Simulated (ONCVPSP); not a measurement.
**Transferability test, ONCV potential for Ca (Z = 20)**

```
Element                 : calcium (Ca)
Generator               : ONCVPSP 4.0.1
Type                    : optimised norm-conserving Vanderbilt (ONCV)
Functional              : PBE
Relativity              : fully relativistic
Frozen core             : [Ar]
Valence charge          : 2
Reference configuration : 4s2
Partial waves           : 4s: rc 3.65 bohr, ncon 4, nbas 8, qcut 1.4 1/bohr, 2 projectors, debl 2.2 Ha; p scattering state at 0.21 Ha: rc 3.60 bohr, ncon 4, nbas 8, qcut 2.5 1/bohr, 2 projectors, debl 0.5 Ha; d scattering state at 0.26 Ha: rc 3.60 bohr, ncon 4, nbas 7, qcut 2.6 1/bohr, 2 projectors, debl 1 Ha; f scattering state at 0.27 Ha: rc 3.90 bohr, ncon 5, nbas 8, qcut 2.6 1/bohr, 3 projectors, debl 3.3 Ha
Local potential         : polynomial inside 3.20 bohr (lpopt 5, dvloc0 0 Ha)
Core correction         : none
```

Open shells are filled in proportion to 2j + 1.

In the p channel the program set the typed energies aside and used 0.050, 0.550 Ha (j = l + 1/2; the other j can differ). In the d channel the program set the typed energies aside and used -0.071, 0.929 Ha (j = l + 1/2; the other j can differ).

Energies are relative to the spin-unpolarised reference configuration 4s2; without spin polarisation the order of configurations can differ from experiment. Not all tests gave a result: 1 of 4 tests not solved or not reliable.

```json
{"valence configuration": "4s1", "charge": "+1", "ΔE all-electron (eV)": "6.309", "error AE − PS (meV)": "+0.6"}
{"valence configuration": "4s1.5", "charge": "+0.5", "ΔE all-electron (eV)": "2.504", "error AE − PS (meV)": "-1.1"}
{"valence configuration": "4s1 4p1", "charge": "0", "ΔE all-electron (eV)": "2.422", "error AE − PS (meV)": "+5.6"}
```

Levels in the configuration 4s1 4p1:

```json
{"level": "4s j=1/2", "all-electron (eV)": "-4.419", "pseudo (eV)": "-4.404"}
{"level": "4p j=3/2", "all-electron (eV)": "-1.935", "pseudo (eV)": "-1.935"}
{"level": "4p j=1/2", "all-electron (eV)": "-1.954", "pseudo (eV)": "-1.954"}
```

Note: ghosts flagged at negative energy: f7/2 at -180.2 eV, f5/2 at -180.7 eV; GHOST(+) flagged for s at 68.9 eV, f5/2 at 349.5 eV, f7/2 at 349.5 eV. A true bound ghost makes a file unfit for plane-wave use.

The ONCVPSP run behind this took 9.3 s of wall time on one thread (processor not recorded).
